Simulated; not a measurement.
A nudged elastic band was laid between two geometries of CH$_{9}$GeNOSi (14 atoms, charge 0, multiplicity 1).

These are results of RKS BLYP-D4/def2-SVP, not measurements.

- movable images: 5
- climbing image: yes
- spring: 5.0 eV/Å²
- optimiser: quadratic models (default)
- start path: through a guess of the saddle point
- force threshold: 0.05 eV/Å
- iteration limit: 60
- end points: relaxed

First end point:

```xyz
14
Properties=species:S:1:pos:R:3
C -1.634 1.678 0.498
N -0.647 0.600 0.584
Si 0.187 -0.127 -0.760
O -0.691 -1.187 -1.751
Ge 2.062 -1.281 0.218
H -1.522 2.400 1.336
H -1.483 2.244 -0.444
H -2.690 1.321 0.499
H -0.662 0.100 1.477
H 0.557 0.968 -1.708
H -0.965 -2.021 -1.327
H 1.558 -2.250 1.336
H 3.088 -0.317 0.884
H 2.832 -2.157 -0.813
```

Last end point:

```xyz
14
Properties=species:S:1:pos:R:3
C -1.582 1.656 0.510
N -0.739 0.464 0.588
Si 0.170 -0.280 -0.697
O -0.554 -1.597 -1.481
Ge 2.139 -1.245 0.267
H -1.386 2.360 1.349
H -1.366 2.204 -0.429
H -2.675 1.429 0.514
H -0.852 -0.062 1.459
H 0.428 0.839 -1.671
H -1.387 -1.400 -1.951
H 1.755 -2.068 1.534
H 3.126 -0.133 0.732
H 2.911 -2.194 -0.694
```

**Question.** What changes between the two ends?

**Answer.** No bond is made or broken. The dihedral N2–Si3–O4–H11 goes from -67 to 63°.

**Question.** What energy profile does the band end with?

**Answer.** The forces met the threshold. The highest image is number 3 of 0 to 6, 5.4 kJ/mol above the first end and 4.0 kJ/mol above the last; the last end lies 1.4 kJ/mol above the first. A vibrational analysis at the climbing image gives one clearly imaginary mode, 255i cm⁻¹: a first-order saddle point.

| image | path coordinate (Å) | energy (kJ/mol) | dihedral N2–Si3–O4–H11 (°) |
| --- | --- | --- | --- |
| 0 | 0.00 | 0.0 | -67 |
| 1 | 0.31 | 0.7 | -54 |
| 2 | 0.62 | 3.3 | -32 |
| 3 | 0.93 | 5.4 | -1 |
| 4 | 1.22 | 3.7 | 28 |
| 5 | 1.50 | 1.7 | 52 |
| 6 | 1.79 | 1.4 | 63 |

**Question.** What is the geometry of the highest image?

**Answer.** 
```xyz
14
Properties=species:S:1:pos:R:3
C -1.602 1.637 0.491
N -0.751 0.447 0.538
Si 0.213 -0.205 -0.757
O -0.561 -1.375 -1.709
Ge 2.137 -1.250 0.236
H -1.371 2.348 1.316
H -1.434 2.178 -0.461
H -2.690 1.402 0.548
H -0.794 -0.063 1.424
H 0.571 0.945 -1.652
H -1.472 -1.586 -1.433
H 1.682 -2.192 1.395
H 3.105 -0.200 0.859
H 2.955 -2.116 -0.765
```

**Question.** What are the harmonic wavenumbers there?

**Answer.** 255i, 68, 86, 122, 126, 151, 237, 272, 361, 417, 450, 473, 684, 750, 775, 802, 850, 854, 866, 877, 1069, 1103, 1105, 1359, 1412, 1422, 1459, 2018, 2035, 2049, 2125, 2898, 2949, 3022, 3482, 3724 cm⁻¹.

The band took 12 iterations and about 7 core-minutes.

The run took 3.5 min on 2 threads of Arm Neoverse V1 (shared host), peak memory 0.19 GiB.
